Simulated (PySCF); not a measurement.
Match the calculated data to a structure.

* Dipole: 0.49 D [wB97X-D/def2-SVPD]
* Rotational structure: rotational constants A, B, C: 3.554, 2.303, 1.599 GHz [GFN2-xTB]
* UV, first state: lowest singlet excitation: 5.87 eV (211 nm, f = 0.505) [TDDFT wB97X-D/def2-SVPD]
* Polarisability: 83.5 au [wB97X-D/def2-SVPD]
* Triplet: lowest triplet excitation (Tamm–Dancoff): 3.39 eV [TDA wB97X-D/def2-SVPD]

The electronic properties come from PySCF, for the isolated species, density fitting. Levels stand in brackets. One conformer (not necessarily the lowest) at the GFN2-xTB geometry, without solvent, vibrations or thermal averaging.

Question: Which candidate is it?
A. `C#CC(C)=C=CC`
B. `C#CC(=C)CC=C`
C. `C#CCC(=C)C=C`
D. `Cc1ccccc1`

Answer: C. It is `C#CCC(=C)C=C`. Numbering: `[CH:1]#[C:2][CH2:3][C:4](=[CH2:5])[CH:6]=[CH2:7]`. Its formula, C7H8, gives 4 degrees of unsaturation: 0 rings and 4 π bonds in the structure found. The optimised geometry has point group C1 and is an asymmetric top.

The others, at the same levels:
- `C#CC(=C)CC=C` fails: its computed lowest singlet excitation is 5.66 eV (219 nm, f = 0.006) (against 5.87 eV), lowest triplet excitation (Tamm–Dancoff) is 3.63 eV (against 3.39 eV) and rotational constant A is 4.277 GHz (against 3.554 GHz).
- `C#CC(C)=C=CC` fails: its computed lowest singlet excitation is 5.50 eV (226 nm, f = 0.000) (against 5.87 eV), lowest triplet excitation (Tamm–Dancoff) is 3.82 eV (against 3.39 eV) and static isotropic polarisability is 89.6 au (against 83.5 au).
- `Cc1ccccc1` fails: its computed lowest singlet excitation is 5.49 eV (226 nm, f = 0.003) (against 5.87 eV), lowest triplet excitation (Tamm–Dancoff) is 4.25 eV (against 3.39 eV) and static isotropic polarisability is 78.9 au (against 83.5 au).

Each candidate is one conformer, not necessarily the lowest. Dipoles, sizes and rotational constants follow the conformer. The torsions of the flexible species, by atom-mapped SMILES:
- `[CH:1]#[C:2][CH2:3][C:4](=[CH2:5])[CH:6]=[CH2:7]`: C2–C3–C4–C5 111°, C3–C4–C6–C7 3°
- `[CH:1]#[C:2][C:3](=[CH2:4])[CH2:5][CH:6]=[CH2:7]`: C2–C3–C5–C6 68°, C3–C5–C6–C7 120°

Run times: 4 timed runs behind this (TDDFT wB97X-D/def2-SVPD; inputs of 15 atoms) needed 33 to 65 s of wall time each, on one thread of Arm Neoverse V1 (where recorded). Some hosts were shared with other jobs, which can slow a run.
